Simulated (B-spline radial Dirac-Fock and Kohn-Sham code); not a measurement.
Np⁸⁶⁺: scattering cross sections and density moments

System: neptunium as Np⁸⁶⁺, [He] 2s2 2p3.

Level of theory: relativistic Hartree-Fock (Dirac-Fock) wave functions, averaged over the configuration; a radial atomic solver.

- Sum of ⟨r⟩: 0.2856 bohr
- Sum of ⟨r²⟩: 0.01690 bohr²
- Sum of ⟨1/r⟩: 395.17 per bohr
- Langevin diamagnetic susceptibility: -0.0134 × 10⁻⁶ cm³/mol
- Lamb shielding (α²/3)Σ⟨1/r⟩: 7014 ppm

Coherent scattering is the Thomson cross section weighted by f₀², without anomalous dispersion; incoherent scattering is Klein-Nishina weighted by S. The Lamb formula is the non-relativistic shielding expression. Electron correlation is left out. A dash stands where the photon energy is too low for the approximation behind that column; near and below the binding energies the other columns are rough too.

| hν (keV) | coherent (b) | incoherent (b) | incoherent per electron (b) |
| --- | --- | --- | --- |
| 1 | 32.59 | – | – |
| 8.0478 | 32.35 | – | – |
| 10 | 32.22 | – | – |
| 20 | 31.15 | – | – |
| 50 | 25.13 | – | – |
| 100 | 14.74 | – | – |
| 200 | 6.147 | 1.733 | 0.248 |
| 500 | 1.553 | 1.677 | 0.240 |

Incoherent scattering overtakes coherent scattering between 200 and 500 keV.

Values without a named source are computed, but for edge energies of neutral atoms, which are taken from tables.
